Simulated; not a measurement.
Q: Charge is removed step by step from the 7s level of the thorium ion Th+, starting from [Rn] 6d1 7s2. All-electron calculation, scalar-relativistic Kohn-Sham, LDA (Slater exchange, Perdew-Wang correlation), spin-unpolarised, spherical densities, finite nucleus; Fermi nuclear charge, rms radius 5.7848 fm. Program: a radial shooting solver on a logarithmic mesh with Libxc functionals. At the starting occupation the eigenvalue is -10.286 eV. Estimate the energy to remove one whole electron from this level, the eigenvalue at the end, and how far E(n) bends from a straight line.

A: Delta-SCF 13.146 eV; final eigenvalue -16.076 eV; the deviation from the straight line is -0.724 eV at 0.5 electron removed, the largest on the grid computed. Slater's transition state (half an electron removed) gives 13.134 eV. Integrating minus the eigenvalue over the occupation (Janak's theorem) gives 13.150 eV. In this scalar-relativistic scheme the density is built from large components alone, so the theorem holds only approximately. The mean slope of the eigenvalue, de/dn, is 5.79 eV per electron.

Run times: 9 timed runs behind this needed 0.15 s of wall time each, on one thread (processor not recorded).
